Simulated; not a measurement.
Consider the redistribution: `CO[SiH2][O][GeH3]` + `CC[TeH]` → `[GeH3][CH2][TeH]` + `CO[SiH2]OC`.

Gas-phase electronic energies from the program, PBE0-D4/def2-TZVP geometries. CBS: MP2 limit from def2 TZ/QZ plus the TZ coupled-cluster correction, frozen cores. Elements past krypton have def2 core potentials. For Ge, Te outer-core shells are correlated without core-valence functions, which leaves a few kJ/mol of doubt a bond. Scalar relativity is left out up to krypton. Each species was taken in one conformer, which may not be the lowest.

`CO[SiH2][O][GeH3]`:

Z-matrix (Å, degrees):
```
C
O 1 1.407
H 1 1.097 2 111.7
H 1 1.096 2 111.4 3 121.5
H 1 1.091 2 108.4 3 -119.4
Si 2 1.642 1 124.1 3 -48.9
O 6 1.620 2 107.3 1 167.4
H 6 1.491 2 108.2 1 46.6
H 6 1.485 2 111.3 1 -74.1
Ge 7 1.782 6 131.1 2 -31.1
H 10 1.534 7 108.4 6 77.5
H 10 1.533 7 105.0 6 -163.0
H 10 1.537 7 108.8 6 -43.7
```

`CC[TeH]`:

```xyz
9

C     1.140    0.286    0.027
C    -0.284   -0.104    0.364
Te   -1.455   -0.247   -1.442
H     1.617   -0.452   -0.622
H     1.739    0.360    0.939
H     1.184    1.255   -0.476
H    -0.764    0.639    1.000
H    -0.329   -1.075    0.854
H    -2.848   -0.662   -0.644
```

`[GeH3][CH2][TeH]`:

Z-matrix (Å, degrees):
```
Ge
C 1 1.959
H 1 1.538 2 109.2
H 1 1.537 2 109.7 3 120.0
H 1 1.537 2 109.7 3 -120.0
Te 2 2.144 1 111.3 3 -179.1
H 2 1.089 1 109.6 3 -59.1
H 2 1.089 1 109.5 3 61.1
H 6 1.660 2 94.1 1 -178.9
```

`CO[SiH2]OC`:

Z-matrix (Å, degrees):
```
C
O 1 1.410
H 1 1.095 2 111.2
H 1 1.096 2 111.6 3 121.2
H 1 1.091 2 108.4 3 -119.3
Si 2 1.636 1 123.5 3 -75.6
O 6 1.636 2 113.5 1 66.6
H 6 1.482 2 110.4 1 -50.3
H 6 1.483 2 104.4 1 -173.1
C 7 1.410 6 123.5 2 66.6
H 10 1.095 7 111.2 6 -75.6
H 10 1.091 7 108.4 6 165.1
H 10 1.096 7 111.7 6 45.6
```

```tsv
species	HF/def2-QZVPP energy (Eh)
`CO[SiH2][O][GeH3]`	-2556.81612
`CC[TeH]`	-346.25524
`[GeH3][CH2][TeH]`	-2383.77079
`CO[SiH2]OC`	-519.25748
```

(1) Work out ΔE.

Largest T1 diagnostic among the species: 0.012.

Results:

(1) ΔE = (-2383.77079) + (-519.25748) − (-2556.81612) − (-346.25524) = 0.04309 Eh = +113.1 kJ/mol. CCSD(T)/CBS gives +98.5 kJ/mol.

From PBE to PBE0 (25 % exact exchange), in def2-TZVPP and without D4, ΔE moves by +4.3 kJ/mol. In def2-TZVPP, CCSD(T) changes the Hartree–Fock value by −12.5 kJ/mol (the triples alone add −1.6 kJ/mol) and MP2 changes it by −9.0 kJ/mol.

Wall times of runs on species here (9 to 13 atoms): PBE0-D4/def2-TZVPP single point (4 runs), 2.1 to 3.3 s each on 2 to 4 threads, plus one NVIDIA H100 GPU for one of the runs; MP2/def2-QZVPP single point (4 runs), 6 to 27 s each on 2 to 4 threads, plus one NVIDIA H100 GPU for one of the runs; CCSD(T)/def2-TZVPP single point (4 runs), 8.5 s to 2.5 min each on 2 to 4 threads, plus one NVIDIA H100 GPU for one of the runs; PBE0-D4/def2-TZVP vibrational analysis (2 runs), 2 to 3.4 min each on 2 to 4 threads. They ran on various AMD EPYC, Arm Neoverse and Intel Xeon processors (where recorded). Some hosts and some GPUs were shared, and the program was a development build.
